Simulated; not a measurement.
Two members of one family (Series GaCl2X), computed with an electronic-structure code in the gas phase. The two geometries come from different levels. Binding counts from free atoms in the multiplicity of their measured ground term, without zero-point energy. A dash marks a value that wasn't run or was left out as unsound. The structures are stationary points that may keep the symmetry of their start. Remarks come from the PBE and PBE0 runs and from stability tests at other levels; not every state was tested. HOMO above LUMO (over both spins in singlets and doublets, within one spin in higher multiplets; at PBE or PBE0), or a gap under 0.15 eV within one spin, warns that the state may not be the lowest or that an electron is smeared out.

First: GaCl2Br (singlet, charge 0, B3LYP-D4/def2-SVP geometry).

```xyz
4

Ga    0.014    0.015    0.015
Cl    0.946    1.769   -0.776
Cl    0.264   -0.440    2.089
Br   -1.223   -1.344   -1.328
```

| level | HOMO (eV) | LUMO (eV) | gap (eV) | vertical triplet (eV) | binding per atom (eV) |
| --- | --- | --- | --- | --- | --- |
| PBE-D4/def2-TZVP | -7.69 | -3.17 | 4.53 | 4.61 | 2.77 |
| r2SCAN-D4/def2-TZVP | -8.06 | -2.94 | 5.12 | 4.94 | 2.80 |
| r2SCANh-D4/def2-TZVP | -8.54 | -2.61 | 5.93 | – | 2.78 |
| PBE0-D4/def2-SVP | -8.91 | -2.13 | 6.78 | – | 2.76 |
| r2SCAN0-D4/def2-TZVP | -9.26 | -2.13 | 7.14 | – | 2.75 |

Second: GaCl2(CN) (singlet, charge 0, PBE-D4/def2-SVP geometry).

```xyz
5

Ga    0.354   -0.301    0.343
Cl    2.119    0.611    1.120
Cl   -0.099   -2.326    0.837
C    -0.827    0.702   -0.801
N    -1.547    1.313   -1.498
```

Q: Estimate the same table for the second.

A: 
| level | HOMO (eV) | LUMO (eV) | gap (eV) | vertical triplet (eV) | binding per atom (eV) |
| --- | --- | --- | --- | --- | --- |
| PBE-D4/def2-TZVP | -8.37 | -3.50 | 4.87 | 5.02 | 4.06 |
| r2SCAN-D4/def2-TZVP | -8.75 | -3.35 | 5.40 | 5.11 | 3.91 |
| r2SCANh-D4/def2-TZVP | -9.27 | -3.05 | 6.22 | – | 3.85 |
| PBE0-D4/def2-SVP | -9.67 | -2.58 | 7.09 | – | 3.93 |
| r2SCAN0-D4/def2-TZVP | -10.06 | -2.62 | 7.44 | – | 3.77 |

Remarks: gap within one spin near zero at PBE or PBE0 (triplet).

Cost: 21 timed runs behind this (inputs of 4 to 5 atoms) took 0.65 to 13 s of wall time each (median 3.2 s), on 4 threads of Arm Neoverse V2 or Intel Xeon Platinum 8488C. For example: PBE0-D4/def2-SVP single point (2 runs, 4 to 5 atoms), 0.65 to 1.3 s each; PBE-D4/def2-SVP relaxation (5 atoms), 3 s; r2SCANh-D4/def2-TZVP single point (2 runs, 4 to 5 atoms), 1.8 to 5.5 s each; r2SCAN-D4/def2-TZVP single point (6 runs, 4 to 5 atoms), 1.4 to 13 s each. The times give a sense of scale, and aren't a controlled comparison. The hosts were shared with other jobs. The program was a development build.
